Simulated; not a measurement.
Consider the ligand exchange at a B–Cl bond: `SCBCl` + CH₃OH → `COBCS` + HCl.

Gas-phase electronic energies from the program, PBE0-D4/def2-TZVP geometries. CCSD(T)/CBS is the MP2 limit (def2-TZVPP, def2-QZVPP) plus CCSD(T) − MP2 in def2-TZVPP, frozen cores. This one scheme is used for every species. DFT in def2-TZVPP. One conformer a species, not always the lowest.

**Question.** Is it downhill or uphill in electronic energy at CCSD(T)/CBS, and by how much? (Best estimate.)

**Answer.** The program gave: Downhill: ΔE = -58.9 kJ/mol.

**Question.** What do these levels give: ωB97X-V, B2PLYP, PBE0, HF/def2-QZVPP, HF/CBS(def2), MP2/CBS(def2)? (Estimate.)

**Answer.** The program gave: ωB97X-V -56.7, B2PLYP -60.5, PBE0 -54.9, HF/def2-QZVPP -54.4, HF/CBS(def2) -54.4, MP2/CBS(def2) -55.8 kJ/mol.

Largest T1 diagnostic among the species: 0.013.

In def2-TZVPP, CCSD(T) changes the Hartree–Fock value by −8.2 kJ/mol (the triples alone add −1.3 kJ/mol) and MP2 changes it by −5.1 kJ/mol.

Wall times of runs on species here: CCSD(T)/def2-QZVPP single point (2 runs), 0.95 to 87 s each. They ran on 2 threads (processor not recorded). Development build of the program.
